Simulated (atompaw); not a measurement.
Pseudopotential generation for astatine: PAW (atompaw), PBEsol, scalar-relativistic.

- Element: astatine
- Generator: atompaw 4.2.0.5
- Type: PAW
- Functional: PBEsol
- Relativity: scalar-relativistic
- Frozen core: [Xe] 4f14
- Valence charge: 17
- Reference configuration: 5d10 6s2 6p3 (charge +2)
- Partial waves: 6s (bound): rc 1.75 bohr; 6s channel at -2.25 Ry: rc 1.75 bohr; 6p (bound): rc 1.75 bohr; 6p channel at -0.55 Ry: rc 1.75 bohr; 5d (bound): rc 1.75 bohr; 5d channel at -0.4 Ry: rc 1.15 bohr
- Local potential: ultrasoft scheme with l = 3 at 1 Ry, radius 1.50 bohr
- Core correction: smooth core density matched at 1.65 bohr
- Augmentation charge: sinc compensation charge, radius 1.30 bohr; PAW radius 1.75 bohr; waves and projectors: custom polynom2 7 10 vanderbiltortho

All-electron outer shells of the reference configuration (PBEsol, scalar-relativistic, ld1.x):

```json
{"shell": "5p", "level (eV)": "-135.94", "outermost node (bohr)": "0.46", "outermost maximum (bohr)": "0.81"}
{"shell": "5d", "level (eV)": "-58.65", "outermost node (bohr)": "0.49", "outermost maximum (bohr)": "0.97"}
{"shell": "6s", "level (eV)": "-37.34", "outermost node (bohr)": "0.93", "outermost maximum (bohr)": "1.68"}
{"shell": "6p", "level (eV)": "-23.14", "outermost node (bohr)": "1.07", "outermost maximum (bohr)": "2.08"}
```

(1) Estimate the cutoffs (Ry, on a coarse ladder) from which the occupation-weighted sum of valence levels, in a spherical-Bessel basis at the reference potential, stays within 10 and 1 mRy of its value at 400 Ry.

(2) Does the potential have ghost states?

(3) Is the overlap operator S = 1 + Σ q|β⟩⟨β| positive definite (Bessel basis up to 400 Ry)?

(4) Which valence shell sets the plane-wave cutoff?

## Answers

(1) 80 Ry and 260 Ry.

(2) Ghost states, extra bound levels that the all-electron valence spectrum of the same l lacks: s at -476.9 eV, p at -163.1 eV, d at -49.2 eV. A true bound ghost makes a file unfit for plane-wave use. The logarithmic derivative shows an extra or strongly shifted pseudo pole above the reference energy (d near -3.71 Ry).

(3) Yes: its lowest eigenvalue is 0.08 (s channel).

(4) 5d: its level needs 70 Ry to come within 1 mRy, against 25 Ry for 6p.

Run time: the atompaw run behind this took 9.5 s of wall time on one thread (processor not recorded).
